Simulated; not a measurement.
The numbers below are computed, except where a source is named.
Neutral oganesson, [Rn] 5f14 6d10 7s2 7p6. Code: a radial shooting solver on a logarithmic mesh with Libxc functionals. Model: non-relativistic Kohn-Sham, exchange-only PBE, spin-polarised, spherical densities, point nucleus. Every spin shell is full or empty, so the densities are truly spherical. Functionals are evaluated on that one density, not self-consistently. Rank these orbital-free kinetic functionals by their error against the exact value of the orbitals, and give that value: Thomas-Fermi, von Weizsacker, TF + vW, TF + vW/9, TF + vW/5, APBEK, revAPBEK, Perdew 92, Thakkar, Pearson, LKT, PG1, DePristo-Kress, Ernzerhof.

Answer. Exact: 46322.0 hartree. From best to worst, with 100 (|E| - |E exact|)/|E exact| (equal figures are ties): APBEK +0.04, revAPBEK +0.15, DePristo-Kress -0.22, Ernzerhof -0.46, Perdew 92 -0.62, TF + vW/9 -0.63, Pearson -0.74, Thakkar -0.89, TF + vW/5 +2.13, Thomas-Fermi -4.08, PG1 +10.68, LKT +13.75, TF + vW +26.98, von Weizsacker -68.94.

The run behind this needed 0.53 s of wall time on one thread of Arm Neoverse N1. The host was shared with other jobs, which can slow a run.
